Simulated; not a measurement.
Problem. Th III, 88 electrons, occupied as [Rn] 5f1 6d1. Method: scalar-relativistic Kohn-Sham, RPBE, spin-polarised, spherical densities, finite nucleus; open shells are filled with parallel spins first (spin-orbit coupling, left out, can overturn this in heavy ions); Fermi nuclear charge, rms radius 5.7848 fm; computed with a radial shooting solver on a logarithmic mesh with Libxc functionals. Some entries of the table are withheld. Estimate them.

| orbital | occ. | eigenvalue (Ry) | <1/r> (bohr^-1) | r(max) (bohr) |
|---|---|---|---|---|
| 1s down | 1 | -8079.121 | 117.9 | 0.008453 |
| 1s up | 1 | -8079.121 | 117.9 | 0.008453 |
| 2s up | 1 | -1498.864 | 27.78 | 0.04996 |
| 2s down | 1 | -1498.863 | 27.78 | 0.04996 |
| 2p up | 3 | -1255.274 | 23.49 | 0.04243 |
| 2p down | 3 | -1255.274 | 23.49 | 0.04243 |
| 3s up | 1 | -376.1413 | 10.26 | 0.1412 |
| 3s down | 1 | -376.1361 | 10.26 | 0.1412 |
| 3p up | 3 | -308.0842 | 9.045 | 0.1434 |
| 3p down | 3 | -308.0788 | 9.045 | 0.1434 |
| 3d up | 5 | -246.8384 | 8.413 | 0.1171 |
| 3d down | 5 | -246.8338 | 8.413 | 0.1171 |
| 4s up | 1 | -95.02746 | 4.469 | 0.3150 |
| 4s down | 1 | -95.02340 | 4.468 | 0.3150 |
| 4p up | 3 | -72.76238 | 3.953 | 0.3356 |
| 4p down | 3 | -72.75901 | 3.953 | 0.3356 |
| 4d up | 5 | -49.60688 | 3.570 | 0.3390 |
| 4d down | 5 | -49.60317 | 3.570 | 0.3390 |
| 4f up | 7 | -24.81476 | 3.221 | 0.2963 |
| 4f down | 7 | -24.80915 | 3.221 | 0.2963 |
| 5s up | 1 | -21.40509 | 1.992 | 0.6602 |
| 5s down | 1 | -21.38539 | 1.993 | 0.6601 |
| 5p up | 3 | -14.63388 | 1.722 | 0.7331 |
| 5p down | 3 | -14.60756 | 1.723 | 0.7328 |
| 5d up | 5 | -7.33038 | 1.414 | 0.8353 |
| 5d down | 5 | -7.29541 | 1.416 | 0.8347 |
| 6s up | 1 | -4.12745 | 0.8438 | 1.424 |
| 6s down | 1 | -4.06894 | 0.8463 | 1.422 |
| 6p up | 3 | -2.52410 | 0.6767 | 1.700 |
| 6p down | 3 | -2.45514 | 0.6792 | 1.695 |
| 6d up | 1 | (1) | 0.4435 | 2.390 |
| 5f up | 1 | (2) | 0.8118 | 1.173 |
| 5f down | 0 | (3) | 0.8174 | 1.168 |
| 6d down | 0 | (4) | 0.4386 | 2.394 |

Solution. 
(1) 6d up eigenvalue (Ry): -1.03471
(2) 5f up eigenvalue (Ry): -1.02859
(3) 5f down eigenvalue (Ry): -0.97070
(4) 6d down eigenvalue (Ry): -0.96776

The run behind this needed 0.42 s (wall time) on one thread (processor not recorded).
